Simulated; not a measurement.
The numbers below are computed, except where a source is named.
All-electron atom: Np III in [Rn] 5f5 (the NIST ground configuration).

Level of theory: Dirac Kohn-Sham, PBE, spin-unpolarised, spherical densities, point nucleus; open shells fill j = l - 1/2 first (a radial shooting solver on a logarithmic mesh with Libxc functionals).

Energy parts (eV):
| part | energy |
|---|---|
| total | -785834.45 |
| kinetic | 970439.48 |
| electron-nucleus | -2034684.67 |
| Hartree | 291699.57 |
| exchange-correlation | -13288.82 |

Orbitals (lengths in bohr, moments of r in powers of bohr; <r^-3> diverges for s and p1/2; r(max) is where P^2 peaks):
orbital,occ.,eigenvalue (eV),<r^-3>,<r>,r(max),small-component weight
1s1/2,2,-118947.6,-,0.01342,0.007950,1.31e-01
2s1/2,2,-22312.08,-,0.05554,0.04771,3.09e-02
2p1/2,2,-21515.65,-,0.04493,0.03396,3.10e-02
2p3/2,4,-17473.42,36750,0.05531,0.04303,2.61e-02
3s1/2,2,-5658.485,-,0.1447,0.1348,1.06e-02
3p1/2,2,-5297.914,-,0.1359,0.1247,1.06e-02
3p3/2,4,-4363.793,9158,0.1546,0.1427,9.13e-03
3d3/2,4,-3798.109,1631,0.1332,0.1097,9.02e-03
3d5/2,6,-3609.861,1248,0.1387,0.1144,8.66e-03
4s1/2,2,-1457.933,-,0.3143,0.2998,3.87e-03
4p1/2,2,-1295.214,-,0.3126,0.2958,3.77e-03
4p3/2,4,-1050.363,2430,0.3493,0.3305,3.21e-03
4d3/2,4,-792.8271,406.9,0.3456,0.3181,3.00e-03
4d5/2,6,-747.9795,302.7,0.3566,0.3281,2.86e-03
4f5/2,6,-409.3657,75.18,0.3449,0.2784,2.52e-03
4f7/2,8,-397.5708,70.26,0.3503,0.2828,2.47e-03
5s1/2,2,-332.4593,-,0.6537,0.6216,1.25e-03
5p1/2,2,-268.9183,-,0.6795,0.6392,1.16e-03
5p3/2,4,-210.3425,578.5,0.7591,0.7113,9.64e-04
5d3/2,4,-117.7608,80.13,0.8493,0.7672,7.66e-04
5d5/2,6,-109.0945,58.68,0.8778,0.7909,7.24e-04
5f5/2,5,-14.3900,6.039,1.448,1.025,3.05e-04
5f7/2,0,-13.5026,5.423,1.500,1.047,2.89e-04
6s1/2,2,-59.7465,-,1.454,1.328,2.98e-04
6p1/2,2,-41.6645,-,1.631,1.453,2.35e-04
6p3/2,4,-32.4851,86.29,1.874,1.655,1.77e-04

The highest occupied level is 5f5/2 at -14.390 eV. The density falls to 0.001 e/bohr^3 at r = 3.81 bohr. Summed over all electrons, <r^2> = 57.62 bohr^2, which gives a Langevin (diamagnetic) susceptibility term of -45.6 x 10^-6 cm^3/mol.

The run behind this took 0.28 s of wall time on one thread (processor not recorded).
